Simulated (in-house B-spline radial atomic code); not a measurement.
Ionisation energies with and without relativity, with size and susceptibility from the Dirac run. Dirac energy differences include first-order Breit, QED and recoil terms. NIST's values go from ground level to ground level; the uncertainty of those that are theory runs from under 0.1 % in few-electron ions to several per cent in heavy many-electron ones. Computed with a B-spline radial code for spherical atoms: non-relativistic Hartree-Fock and Dirac-Hartree-Fock, averages of the configuration (point nuclei without relativity, finite nuclei with it).

For ions that NIST doesn't list, the configuration is carried over from the isoelectronic series.

```csv
ion,configuration,configuration after,ionisation non-relativistic (eV),ionisation Dirac Breit and QED (eV),tabulated value (eV),radius at density 0.001 (bohr),diamagnetic susceptibility (10⁻⁶ cm³/mol)
Ne,[He] 2s2 2p6,[He] 2s2 2p5,19.845,19.822,21.56454,2.886,-7.4167
P,[Ne] 3s2 3p3,[Ne] 3s2 3p2,8.844,8.830,10.48669,4.272,-24.629
S,[Ne] 3s2 3p4,[Ne] 3s2 3p3,?,?,?,?,?
Ti,[Ar] 3d2 4s2,[Ar] 3d2 4s1,5.795,5.836,6.82812,4.924,-39.413
Xe,[Kr] 4d10 5s2 5p6,[Kr] 4d10 5s2 5p5,?,?,?,?,?
Gd,[Xe] 4f7 5d1 6s2,[Xe] 4f7 5d1 6s1,4.836,5.196,6.1498,5.325,-68.727
Ho,[Xe] 4f11 6s2,[Xe] 4f11 6s1,4.665,4.971,6.0215,5.241,-64.454
Np,[Rn] 5f4 6d1 7s2,[Rn] 5f4 6d1 7s1,?,?,?,?,?
Db,[Rn] 5f14 6d3 7s2,[Rn] 5f14 6d2 7s2,8.605,5.425,6.8,4.954,-69.823
Bh,[Rn] 5f14 6d5 7s2,[Rn] 5f14 6d4 7s2,10.876,7.173,7.7,4.751,-67.403
Hs,[Rn] 5f14 6d6 7s2,[Rn] 5f14 6d5 7s2,12.027,8.050,7.6,4.653,-66.214
Mc,[Rn] 5f14 6d10 7s2 7p3,[Rn] 5f14 6d10 7s2 7p2,6.925,7.476,-,4.924,-76.52
```

Q: Fill in the row of S.

A: ionisation non-relativistic (eV): 10.694; ionisation Dirac Breit and QED (eV): 10.678; tabulated value (eV): 10.36001; radius at density 0.001 (bohr): 4.075; diamagnetic susceptibility (10⁻⁶ cm³/mol): -23.21.

Q: Fill in the row of Xe.

A: ionisation non-relativistic (eV): 11.685; ionisation Dirac Breit and QED (eV): 11.668; tabulated value (eV): 12.12984; radius at density 0.001 (bohr): 4.414; diamagnetic susceptibility (10⁻⁶ cm³/mol): -48.469.

Q: Fill in the row of Np.

A: ionisation non-relativistic (eV): 4.411; ionisation Dirac Breit and QED (eV): 5.326; tabulated value (eV): 6.26554; radius at density 0.001 (bohr): 5.422; diamagnetic susceptibility (10⁻⁶ cm³/mol): -84.829.

Cost: 48 timed runs behind this needed 0.03 to 3.2 s of wall time each (median 0.55 s), on one thread (processor not recorded).
